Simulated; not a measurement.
Reactions of C₂H₆BFOS (`CB(F)C(O)S`).

Computed with an electronic-structure code on PBE0-D4/def2-TZVP structures; ΔE is electronic, products minus reactants. CBS: MP2 limit from def2 TZ/QZ plus the TZ coupled-cluster correction, frozen cores. This one scheme is used for every species, atoms too. Functionals use def2-TZVPP. B3LYP here is the variant with VWN-RPA as its local correlation; programs differ in this. No spin–orbit coupling; open shells (•) take unrestricted orbitals. Spin–orbit coupling would lower the free atoms: a little for B, C, F, O, S. Bonds to Se are less sure, by a few kJ/mol each and by 10 to 20 or more in all where they break to atoms, as the def2 sets lack core-valence functions. Scalar relativity is left out up to krypton. One conformer a species, not always the lowest. Close contacts that the SMILES don't draw, and that count in the energies: S···B 2.43 Å in `CB(F)C(O)S`.

```csv
reaction,CCSD/CBS(def2) (kJ/mol),B3LYP-D4 (kJ/mol),ωB97X-V (kJ/mol),MP2/CBS(def2) (kJ/mol)
`CB(F)C(O)S` + H₂ → `OCS` + `CBF`,-17,-4,-11,-3
`CB(F)C(O)S` + acetic acid → `CB(F)OC(C)=O` + `OCS`,-106,-98,-101,-98
`CB(F)C(O)S` + H₂O → `CB(O)F` + `OCS`,-140,-135,-139,-131
`CB(F)C(O)S` → `CSB(O)CF`,-37,-35,-38,-36
`CB(F)C(O)S` + `[SiH3]S` → `OC(S)S[SiH3]` + `CBF`,46,48,47,41
`CB(F)C(O)S` + `F[SiH3]` → `CB(F)[SiH2]F` + `OCS`,38,43,38,49
`CB(F)C(O)S` → B• + 2 C• + F• + 6 H• + O• + S•,4573,4653,4665,4758
`CB(F)C(O)S` + CH₃OH → `COB(C)F` + `OCS`,-138,-131,-135,-132
`CB(F)C(O)S` + `CCl` → `CB(F)CCl` + `OCS`,4,12,7,9
`CB(F)C(O)S` + `C[SeH]` → `C[Se]B(C)F` + `OCS`,-63,-54,-57,-65
```

Task: Give the CCSD(T)/CBS values in the same order. (Best estimate.)

Result: the program gave: -7, -100, -133, -35, 46, 43, 4650, -132, 8, -61 kJ/mol.

Largest T1 diagnostic: 0.015, for `CC(=O)O`.

Wall-clock times of runs on species here (2 to 13 atoms): PBE0-D4/def2-TZVPP single point (19 runs), 0.05 to 6 s each on 2 to 4 threads, plus one NVIDIA H100 GPU for one of the runs; PBE0-D4/def2-TZVP vibrational analysis (13 runs), 0.15 s to 5.4 min each on 2 to 4 threads. They ran on various AMD EPYC, Arm Neoverse and Intel Xeon processors (where recorded). Some hosts and some GPUs were shared, so the times are rough. The program was a development build.
